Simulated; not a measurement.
# Nudged elastic band run: Cl2H4NOSi

Input:

```yaml
crystal:
  periodic: [false, false, false]
  atoms:
    - { symbol: Si, position_ang: [-0.154376, -0.188524, -0.135538] }
    - { symbol: Cl, position_ang: [-0.513497, -1.125837, 1.7702] }
    - { symbol: O, position_ang: [1.47516, -0.158046, -0.286925] }
    - { symbol: H, position_ang: [1.939987, 0.141063, 0.50924] }
    - { symbol: "N", position_ang: [-0.903348, 1.333277, -0.213672] }
    - { symbol: H, position_ang: [-1.890884, 1.409635, -0.429422] }
    - { symbol: H, position_ang: [-0.58895, 2.082337, 0.395387] }
    - { symbol: H, position_ang: [-0.767035, -1.112424, -1.110133] }
    - { symbol: Cl, position_ang: [1.128842, 0.795918, 2.707662] }
magnetization:
  spin_polarized: true
  initial_magnetization: 1
basis:
  gaussian: { orbitals: def2-SVP }
hamiltonian:
  xc: pbe0
neb:
  order_check: false
  images: 7
  f_tol: 0.05
  max_iterations: 60
  final_atoms:
    - { symbol: Si, position_ang: [-0.17018277, 0.13648863, 0.09315505] }
    - { symbol: Cl, position_ang: [-0.57132463, -0.2218566, 2.17254334] }
    - { symbol: O, position_ang: [1.38574276, 0.63952453, 0.05575395] }
    - { symbol: H, position_ang: [1.95200033, 0.20735192, 0.71698284] }
    - { symbol: "N", position_ang: [-1.17079625, 1.34754501, -0.53483823] }
    - { symbol: H, position_ang: [-2.07837611, 1.14675237, -0.9341209] }
    - { symbol: H, position_ang: [-1.03385929, 2.32870286, -0.32469219] }
    - { symbol: H, position_ang: [-0.49240912, -1.15409917, -0.55296295] }
    - { symbol: Cl, position_ang: [1.90510409, -1.25301054, 2.5149781] }
  initial_path:
    images:
      - { positions_ang: [[-0.154376, -0.188524, -0.135538], [-0.513497, -1.125837, 1.7702], [1.47516, -0.158046, -0.286925], [1.939987, 0.141063, 0.50924], [-0.903348, 1.333277, -0.213672], [-1.890884, 1.409635, -0.429422], [-0.58895, 2.082337, 0.395387], [-0.767035, -1.112424, -1.110133], [1.128842, 0.795918, 2.707662]] }
      - { positions_ang: [[-0.11068488, -0.12937072, -0.11161574], [-0.33183097, -0.8951928, 1.90739425], [1.49093826, -0.03280688, -0.3894204], [1.94872324, -0.02765181, 0.14599001], [-0.94836338, 1.36113399, -0.26334423], [-1.94444637, 1.37437259, -0.48028235], [-0.61796537, 2.1704646, 0.19431216], [-0.70777949, -1.12789219, -0.98652091], [0.94730795, 0.48434222, 3.19028621]] }
      - { positions_ang: [[-0.06699377, -0.07021745, -0.08769348], [-0.15016494, -0.66454859, 2.0445885], [1.50671653, 0.09243224, -0.4919158], [1.95745949, -0.19636662, -0.21725998], [-0.99337876, 1.38899099, -0.31301646], [-1.99800874, 1.33911017, -0.5311427], [-0.64698074, 2.2585922, -0.00676269], [-0.64852397, -1.14336039, -0.86290882], [0.7657739, 0.17276644, 3.67291042]] }
      - { positions_ang: [[-0.02330265, -0.01106417, -0.06377122], [0.03150109, -0.43390439, 2.18178276], [1.52249479, 0.21767136, -0.5944112], [1.96619573, -0.36508143, -0.58050997], [-1.03839414, 1.41684798, -0.36268869], [-2.05157111, 1.30384776, -0.58200305], [-0.67599611, 2.3467198, -0.20783753], [-0.58926846, -1.15882858, -0.73929673], [0.58423986, -0.13880933, 4.15553463]] }
      - { positions_ang: [[0.02038846, 0.0480891, -0.03984896], [0.21316713, -0.20326018, 2.31897701], [1.53827305, 0.34291048, -0.69690659], [1.97493197, -0.53379624, -0.94375996], [-1.08340952, 1.44470498, -0.41236092], [-2.10513348, 1.26858535, -0.6328634], [-0.70501148, 2.43484741, -0.40891237], [-0.53001294, -1.17429678, -0.61568464], [0.40270581, -0.45038511, 4.63815884]] }
      - { positions_ang: [[-0.02725434, 0.07018898, -0.00659795], [0.01704419, -0.20790929, 2.28236859], [1.50014048, 0.41706399, -0.50874146], [1.96919906, -0.3485092, -0.52857426], [-1.1052562, 1.42041499, -0.44298025], [-2.09844413, 1.2381271, -0.70817778], [-0.78722344, 2.40831127, -0.38785733], [-0.52061199, -1.16924738, -0.60000422], [0.77830538, -0.65104147, 4.10736365]] }
      - { positions_ang: [[-0.07489715, 0.09228887, 0.02665305], [-0.17907875, -0.21255839, 2.24576017], [1.4620079, 0.4912175, -0.32057632], [1.96346615, -0.16322216, -0.11338856], [-1.12710289, 1.396125, -0.47359958], [-2.09175479, 1.20766886, -0.78349215], [-0.86943539, 2.38177513, -0.36680228], [-0.51121103, -1.16419797, -0.5843238], [1.15390495, -0.85169783, 3.57656847]] }
      - { positions_ang: [[-0.12253996, 0.11438875, 0.05990405], [-0.37520169, -0.2172075, 2.20915176], [1.42387533, 0.56537101, -0.13241118], [1.95773324, 0.02206488, 0.30179714], [-1.14894957, 1.371835, -0.5042189], [-2.08506545, 1.17721061, -0.85880653], [-0.95164734, 2.355239, -0.34574724], [-0.50181008, -1.15914857, -0.56864338], [1.52950452, -1.05235418, 3.04577329]] }
      - { positions_ang: [[-0.17018277, 0.13648863, 0.09315505], [-0.57132463, -0.2218566, 2.17254334], [1.38574276, 0.63952453, 0.05575395], [1.95200033, 0.20735192, 0.71698284], [-1.17079625, 1.34754501, -0.53483823], [-2.07837611, 1.14675237, -0.9341209], [-1.03385929, 2.32870286, -0.32469219], [-0.49240912, -1.15409917, -0.55296295], [1.90510409, -1.25301054, 2.5149781]] }
```

Command:

```bash
$ dft run input.yaml --threads 4 --pin off --max-ram 5120MiB --backend cpu --events-out ev --progress --plain --runs-dir out
```

Output, in part (warnings, iteration lines, the closing report on the highest movable image, with atoms numbered from 0):

```
NEB end point (image 0): max|allowed force component| = 2.010e-2 eV/Å (the criterion of neb.relax_end_points is 1.000e-2)
NEB end point (image 8): max|allowed force component| = 2.190e-2 eV/Å (the criterion of neb.relax_end_points is 1.000e-2)
NEB iter   1: max|band force component| = 6.173e1 eV/Å  barrier→ = 11.2726 eV  barrier← = 11.2923 eV  Δτ_max = 0.2000 Å  (383 SCF iters)
NEB iter   2: max|band force component| = 7.838e0 eV/Å  barrier→ = 1.1546 eV  barrier← = 1.1744 eV  Δτ_max = 0.2000 Å  (291 SCF iters)
NEB iter   3: max|band force component| = 5.029e0 eV/Å  barrier→ = 0.6211 eV  barrier← = 0.6408 eV  Δτ_max = 0.1428 Å  (339 SCF iters)
NEB iter   4: max|band force component| = 1.274e0 eV/Å  barrier→ = 0.4705 eV  barrier← = 0.4903 eV  Δτ_max = 0.1748 Å  (306 SCF iters)
NEB iter   5: max|band force component| = 3.662e-1 eV/Å  barrier→ = 0.4379 eV  barrier← = 0.4576 eV  CI = image 4  Δτ_max = 0.1985 Å  (343 SCF iters)
NEB iter   6: max|band force component| = 2.121e-1 eV/Å  barrier→ = 0.4001 eV  barrier← = 0.4198 eV  CI = image 4  Δτ_max = 0.1875 Å  (365 SCF iters)
NEB iter   7: max|band force component| = 1.878e-1 eV/Å  barrier→ = 0.3813 eV  barrier← = 0.4010 eV  CI = image 4  Δτ_max = 0.1272 Å  (394 SCF iters)
NEB iter   8: max|band force component| = 1.607e-1 eV/Å  barrier→ = 0.3716 eV  barrier← = 0.3913 eV  CI = image 4  Δτ_max = 0.1017 Å  (379 SCF iters)
NEB iter   9: max|band force component| = 1.265e-1 eV/Å  barrier→ = 0.3692 eV  barrier← = 0.3889 eV  CI = image 4  Δτ_max = 0.0505 Å  (390 SCF iters)
NEB iter  10: max|band force component| = 9.911e-2 eV/Å  barrier→ = 0.3678 eV  barrier← = 0.3875 eV  CI = image 4  Δτ_max = 0.0823 Å  (345 SCF iters)
NEB iter  11: max|band force component| = 7.654e-2 eV/Å  barrier→ = 0.3659 eV  barrier← = 0.3856 eV  CI = image 4  Δτ_max = 0.1909 Å  (344 SCF iters)
NEB iter  12: max|band force component| = 2.019e-1 eV/Å  barrier→ = 0.3621 eV  barrier← = 0.3819 eV  CI = image 4  Δτ_max = 0.0947 Å  (426 SCF iters)
NEB iter  13: max|band force component| = 1.169e-1 eV/Å  barrier→ = 0.3560 eV  barrier← = 0.3757 eV  CI = image 4  Δτ_max = 0.0948 Å  (343 SCF iters)
NEB iter  14: max|band force component| = 1.127e-1 eV/Å  barrier→ = 0.3473 eV  barrier← = 0.3670 eV  CI = image 4  Δτ_max = 0.0472 Å  (353 SCF iters)
NEB iter  15: max|band force component| = 9.234e-2 eV/Å  barrier→ = 0.3422 eV  barrier← = 0.3619 eV  CI = image 4  Δτ_max = 0.0474 Å  (356 SCF iters)
NEB iter  16: max|band force component| = 1.077e-1 eV/Å  barrier→ = 0.3368 eV  barrier← = 0.3565 eV  CI = image 4  Δτ_max = 0.0472 Å  (342 SCF iters)
NEB iter  17: max|band force component| = 1.204e-1 eV/Å  barrier→ = 0.3311 eV  barrier← = 0.3508 eV  CI = image 4  Δτ_max = 0.0948 Å  (332 SCF iters)
NEB iter  18: max|band force component| = 8.140e-2 eV/Å  barrier→ = 0.3190 eV  barrier← = 0.3387 eV  CI = image 4  Δτ_max = 0.1910 Å  (344 SCF iters)
NEB iter  19: max|band force component| = 8.218e-2 eV/Å  barrier→ = 0.2931 eV  barrier← = 0.3128 eV  CI = image 4  Δτ_max = 0.1906 Å  (363 SCF iters)
NEB iter  20: max|band force component| = 1.299e-1 eV/Å  barrier→ = 0.2655 eV  barrier← = 0.2852 eV  CI = image 4  Δτ_max = 0.0948 Å  (320 SCF iters)
NEB iter  21: max|band force component| = 1.307e-1 eV/Å  barrier→ = 0.2507 eV  barrier← = 0.2704 eV  CI = image 4  Δτ_max = 0.0473 Å  (295 SCF iters)
NEB iter  22: max|band force component| = 1.277e-1 eV/Å  barrier→ = 0.2431 eV  barrier← = 0.2628 eV  CI = image 4  Δτ_max = 0.0473 Å  (290 SCF iters)
NEB iter  23: max|band force component| = 1.355e-1 eV/Å  barrier→ = 0.2352 eV  barrier← = 0.2550 eV  CI = image 4  Δτ_max = 0.0945 Å  (288 SCF iters)
NEB iter  24: max|band force component| = 1.554e-1 eV/Å  barrier→ = 0.2183 eV  barrier← = 0.2381 eV  CI = image 4  Δτ_max = 0.0947 Å  (301 SCF iters)
NEB iter  25: max|band force component| = 3.680e-1 eV/Å  barrier→ = 0.2001 eV  barrier← = 0.2198 eV  CI = image 4  Δτ_max = 0.0481 Å  (296 SCF iters)
NEB iter  26: max|band force component| = 1.704e-1 eV/Å  barrier→ = 0.1904 eV  barrier← = 0.2101 eV  CI = image 4  Δτ_max = 0.0947 Å  (297 SCF iters)
NEB iter  27: max|band force component| = 1.853e-1 eV/Å  barrier→ = 0.1699 eV  barrier← = 0.1896 eV  CI = image 4  Δτ_max = 0.1903 Å  (301 SCF iters)
NEB iter  28: max|band force component| = 2.320e-1 eV/Å  barrier→ = 0.1275 eV  barrier← = 0.1472 eV  CI = image 4  Δτ_max = 0.1893 Å  (287 SCF iters)
NEB iter  29: max|band force component| = 3.232e-1 eV/Å  barrier→ = 0.0883 eV  barrier← = 0.1080 eV  CI = image 4  Δτ_max = 0.1900 Å  (284 SCF iters)
NEB iter  30: max|band force component| = 3.955e-1 eV/Å  barrier→ = 0.0617 eV  barrier← = 0.0814 eV  CI = image 4  Δτ_max = 0.2000 Å  (291 SCF iters)
NEB iter  31: max|band force component| = 3.839e-1 eV/Å  barrier→ = 0.0201 eV  barrier← = 0.0398 eV  CI = image 4  Δτ_max = 0.2000 Å  (267 SCF iters)
NEB iter  32: max|band force component| = 1.509e0 eV/Å  barrier→ = 0.0100 eV  barrier← = 0.0297 eV  CI = image 2  Δτ_max = 0.2000 Å  (296 SCF iters)
NEB iter  33: max|band force component| = 1.555e-1 eV/Å  barrier→ = 0.0123 eV  barrier← = 0.0320 eV  CI = image 4  Δτ_max = 0.1400 Å  (288 SCF iters)
NEB iter  34: max|band force component| = 1.218e0 eV/Å  barrier→ = 0.0111 eV  barrier← = 0.0308 eV  CI = image 2  Δτ_max = 0.2000 Å  (286 SCF iters)
NEB iter  35: max|band force component| = 4.244e-1 eV/Å  barrier→ = 0.0138 eV  barrier← = 0.0335 eV  CI = image 4  Δτ_max = 0.1663 Å  (282 SCF iters)
NEB iter  36: max|band force component| = 4.451e-1 eV/Å  barrier→ = 0.0108 eV  barrier← = 0.0305 eV  CI = image 2  Δτ_max = 0.1087 Å  (280 SCF iters)
NEB iter  37: max|band force component| = 3.190e-1 eV/Å  barrier→ = 0.0108 eV  barrier← = 0.0305 eV  CI = image 3  Δτ_max = 0.0686 Å  (279 SCF iters)
NEB iter  38: max|band force component| = 3.877e-2 eV/Å  barrier→ = 0.0107 eV  barrier← = 0.0304 eV  CI = image 3  Δτ_max = 0.0000 Å  (705 SCF iters)
Total energy: -36498.71255062 eV, -1341.3029465193 hartree
Atom 0 at    -0.200813    -0.088964    -0.080211 Å, force    -0.002864     0.007030     0.008798 eV/Å
Atom 1 at    -0.712811    -0.736565     1.906245 Å, force    -0.004060    -0.000646    -0.004139 eV/Å
Atom 2 at     1.428527     0.026495    -0.064888 Å, force    -0.001042     0.005616     0.013254 eV/Å
Atom 3 at     1.841400     0.004021     0.816137 Å, force     0.006615    -0.001033    -0.011147 eV/Å
Atom 4 at    -0.944421     1.374104    -0.500200 Å, force    -0.018311    -0.002418    -0.018835 eV/Å
Atom 5 at    -1.895631     1.406148    -0.846875 Å, force     0.000449     0.006193     0.001147 eV/Å
Atom 6 at    -0.624342     2.269861    -0.150780 Å, force     0.011897    -0.006663     0.007649 eV/Å
Atom 7 at    -0.747844    -1.166495    -0.931076 Å, force     0.005395    -0.005367     0.004210 eV/Å
Atom 8 at     1.581836     0.088795     3.058447 Å, force     0.001920    -0.002712    -0.000937 eV/Å
Dipole moment:    -0.447807     0.287184    -0.331957 e Å
```

The forces met the threshold. A vibrational analysis at the climbing image gives no mode beyond 40i cm⁻¹: the surface is too flat there to confirm a saddle point.

Final band:

```json
{"image": "0", "path coordinate (Å)": "0.00", "energy (kcal/mol)": "0.0"}
{"image": "1", "path coordinate (Å)": "0.43", "energy (kcal/mol)": "0.1"}
{"image": "2", "path coordinate (Å)": "0.87", "energy (kcal/mol)": "0.2"}
{"image": "3", "path coordinate (Å)": "1.30", "energy (kcal/mol)": "0.2"}
{"image": "4", "path coordinate (Å)": "1.68", "energy (kcal/mol)": "0.2"}
{"image": "5", "path coordinate (Å)": "2.06", "energy (kcal/mol)": "0.0"}
{"image": "6", "path coordinate (Å)": "2.44", "energy (kcal/mol)": "-0.2"}
{"image": "7", "path coordinate (Å)": "2.81", "energy (kcal/mol)": "-0.4"}
{"image": "8", "path coordinate (Å)": "3.19", "energy (kcal/mol)": "-0.5"}
```

Run time: 19 min on 4 threads of Arm Neoverse N1 (shared host), peak memory 0.4 GiB.
